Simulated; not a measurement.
Reactions of C2H5NOSn (`NC#[C][SnH2][OH]`).

Isolated molecules relaxed with PBE0-D4/def2-TZVP; ΔE leaves out vibrations. CCSD(T)/CBS is the MP2 limit (def2-TZVPP, def2-QZVPP) plus CCSD(T) − MP2 in def2-TZVPP, frozen cores. This one scheme is used for every species, atoms too. DFT in def2-TZVPP. No spin–orbit coupling; open shells (•) take unrestricted orbitals. Spin–orbit coupling would lower the free atoms: a little for C, O; strongly for Sn. def2 core potentials past Kr. Bonds to Br, Sn are less sure, by a few kJ/mol each and by 10 to 20 or more in all where they break to atoms, as the def2 sets lack core-valence functions. Scalar relativity is left out up to krypton. Each species was taken in one conformer, which may not be the lowest.

```tsv
reaction	CCSD/CBS(def2) (kcal/mol)	MP2/CBS(def2) (kcal/mol)	PBE-D4 (kcal/mol)	B2PLYP (kcal/mol)	CCSD(T)/CBS(def2) (kcal/mol)
`NC#[C][SnH2][OH]` + H–F → `NC#CF` + `[OH][SnH3]`	46.3	50.7	39.3	43.0	47.0
`NC#[C][SnH2][OH]` + `[NH2][AlH][Br]` → `[OH][SnH2][Br]` + `NC#[C][AlH][NH2]`	1.9	2.5	0.0	1.4	2.0
`NC#[C][SnH2][OH]` + H₂S → `[OH][SnH2][SH]` + `C#CN`	-9.8	-10.0	-10.9	-9.5	-9.6
`NC#[C][SnH2][OH]` → 2 C• + 5 H• + N• + O• + Sn•	834.7	870.8	874.7	840.5	853.2
`NC#[C][SnH2][OH]` + `[CH3][AlH][SiH3]` → `[CH3][AlH][SnH2][OH]` + `NC#C[SiH3]`	-14.0	-15.4	-13.8	-14.5	-13.7
`NC#[C][SnH2][OH]` + HCl → `[OH][SnH2][Cl]` + `C#CN`	-17.4	-16.8	-17.2	-17.2	-16.7
`NC#[C][SnH2][OH]` + H₂ → `[OH][SnH3]` + `C#CN`	2.2	5.7	2.3	1.9	3.6
`NC#[C][SnH2][OH]` + H–F → `[OH][SnH2][F]` + `C#CN`	-8.9	-7.0	-9.8	-10.4	-8.2
`NC#[C][SnH2][OH]` + NH₃ → `NC#CN` + `[OH][SnH3]`	24.5	26.8	18.1	22.0	25.3
`NC#[C][SnH2][OH]` → `C1=C[O][SnH2][NH]1`	-18.4	-17.8	-22.7	-17.1	-19.4
```

Largest T1 diagnostic: 0.015, for `C1=C[O][SnH2][NH]1`.

Wall times of runs on species here (2 to 11 atoms): PBE-D4/def2-TZVPP single point (20 runs), 0.1 to 4.1 s each; CCSD(T)/def2-QZVPP single point (7 runs), 0.15 s to 2.9 min each; MP2/def2-QZVPP single point (13 runs), 5.5 to 39 s each; PBE0-D4/def2-TZVP vibrational analysis (17 runs), 0.15 s to 3.8 min each. They ran on 2 to 4 threads of various AMD EPYC, Arm Neoverse and Intel Xeon processors (where recorded). Some hosts were shared, so the times are rough. The program was a development build.
